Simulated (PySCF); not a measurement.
C3HBrClF, SMILES FC=C=C(Cl)Br. Heavy atoms are numbered as in [F:1][CH:2]=[C:3]=[C:4]([Cl:5])[Br:6]. Hydrogens are named by the atom that carries them.

Coordinates come from a B3LYP-D3(BJ)/def2-SVP optimisation. This is a generated structure with no PubChem entry under its InChIKey; it may be hypothetical.

The numbers are results of r2SCAN/def2-TZVP run with PySCF, not measurements.

ESP charges are fitted to the potential on shells at 1.4 to 2.0 van der Waals radii. Atomic charges (e), one atom of each kind:

```tsv
atom	ESP fit	meta-Löwdin	Mulliken	Löwdin
F1	-0.07	-0.23	-0.17	0.19
C2 (CH)	-0.10	0.18	0.09	-0.25
C3	0.08	-0.10	0.13	-0.14
C4	[?]	-0.02	-0.13	-0.71
Cl5	[?]	0.01	-0.05	0.42
Br6	[?]	0.02	-0.02	0.35
H on C2	0.18	0.14	0.14	0.14
```

Q: What belongs in the gaps? (Estimate from the structure and the level; the computed values follow.)

A: 
- C4, ESP fit: -0.12
- Cl5, ESP fit: 0.02
- Br6, ESP fit: 0.01

Computed Mayer and Wiberg (Löwdin basis) orders of the bonds:
```
bond    Mayer  Wiberg
------  -----  ------
F1–C2    1.08    1.77
C2–C3    1.80    2.03
C3–C4    1.67    2.06
C4–Cl5   1.19    1.71
C4–Br6   1.19    1.59
```
